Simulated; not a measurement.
**Reading a saddle point**

A first-order saddle point of CH₆BFO₂, singlet, PBE0-D4/def2-TZVP, with one imaginary mode of 1125i cm⁻¹:

```xyz
11
angstrom
B -0.3210 0.0755 -0.4804
F 1.0531 -0.5888 -1.2644
O -0.4014 1.3990 -0.8442
O -1.3988 -0.7508 -0.6471
H 0.9536 -0.5793 -0.0926
C 0.4084 -0.2356 1.1068
H 0.4458 1.8403 -0.9161
H -1.9717 -0.4408 -1.3522
H -0.5390 0.0730 1.5517
H 0.5908 -1.2449 1.4857
H 1.1801 0.4524 1.4528
```

Program: an electronic-structure code. Basis: def2-TZVPP and def2-QZVPP. Cores are frozen in the correlated methods. Extrapolation: Hartree–Fock as exp(−7.88 √X), correlation as X^−2.97.

(1) Which contacts change along the imaginary mode, and what lies on either side? (A judgement: the text doesn't fix the answer.)

(2) Which side is lower, and how far does the saddle lie above each? (Judge from chemistry; the value comes from the calculation.)

T1 diagnostic: at most 0.013. The end structure is not quite a true minimum (one mode of 30i cm⁻¹).

Answers

(1) Computed: The step is BH₂O₂F ([OH][B]([OH])[F]) + CH₄ → CH₅BO₂ ([CH3][B]([OH])[OH]) + HF, with the molecules in contact on both sides. Shortening one way: B1–C6, F2–H5; lengthening the same way: B1–F2, H5–C6.
```
 pair  one side (Å)  saddle (Å)  other side (Å)
B1–C6          3.40        1.77            1.56
F2–H5          3.01        1.18            0.94
B1–F2          1.33        1.72            3.52
H5–C6          1.09        1.36            3.06
```

(2) Computed: The side with B1–F2, H5–C6 short is lower by 24.72 kcal/mol; the saddle lies 70.08 kcal/mol above it and 45.36 kcal/mol above the other (CCSD(T) at an estimated basis limit (MP2 extrapolated from triple and quadruple zeta, plus CCSD(T) − MP2 in triple zeta); electronic energies).

Labels in which every atom is bracketed show which atoms are joined, not bond orders.

For scale, one of the runs: CCSD(T)/def2-TZVPP, 239 basis functions (an equivalent command: `dft run in.yaml --threads 4`). Hardware: 4 CPU threads, shared host. Wall time 2.2 min; peak host memory 5 GiB.
